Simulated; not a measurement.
Reaction (hydrogenolysis of a C–F bond): `F[C@@H]1CCO[C@H]1F` + H₂ → `FC1CCOC1` + H–F

Program: an electronic-structure code. Geometries: PBE0-D4/def2-TZVP. ΔE: electronic, gas phase. CCSD(T)/CBS is the MP2 limit (def2-TZVPP, def2-QZVPP) plus CCSD(T) − MP2 in def2-TZVPP, frozen cores. This one scheme is used for every species. Functionals use def2-TZVPP. HSE06 is defined as in plane-wave codes.

```csv
level,ΔE (kJ/mol),difference from CCSD(T)/CBS
LDA (SPW92),-42.2,18.0
PBE-D4,-47.2,13.0
revPBE-D4,-46.9,13.3
PBE0-D4,-54.2,6.0
HSE06-D4,-54.3,5.9
ωB97M-V,-48.3,11.9
PBE-QIDH,-59.0,1.2
PBE,-48.6,11.6
BLYP,-46.7,13.5
r2SCAN,-43.0,17.2
r2SCANh,-46.3,13.9
LC-ωPBE,-53.6,6.6
CCSD(T)/def2-SVP,-39.6,20.6
SCS-MP2/def2-QZVPP,-61.6,-1.4
HF/CBS(def2),-57.3,2.9
MP2/CBS(def2),-65.7,-5.5
CCSD(T)/CBS,-60.2,0
```

Largest T1 diagnostic among the species: 0.012.

From BLYP to BHLYP (50 % exact exchange), in def2-TZVPP and without D4, ΔE moves by −8.3 kJ/mol. Leaving LDA and LC-ωPBE aside and taking each functional with its dispersion term where it has one, the values, not all of them listed here, spread over 16.4 kJ/mol, from PBE-QIDH to r2SCAN-D4. LDA lies +6.4 kJ/mol from PBE without D4.

CCSD(T)/CBS has its own doubt, a few kJ/mol and more with outer-core shells, so smaller differences from it don't rank the levels.

Wall times of runs on species here (2 to 13 atoms): CCSD(T)/def2-QZVPP single point (2 runs), 0.15 to 0.75 s each on 2 threads; CCSD(T)/def2-TZVPP single point (4 runs), 0.1 s to 7.5 min each on 2 to 4 threads. They ran on AMD EPYC 7R43 or AMD EPYC 9R45 (where recorded). Some hosts were shared with other jobs. The program was a development build.
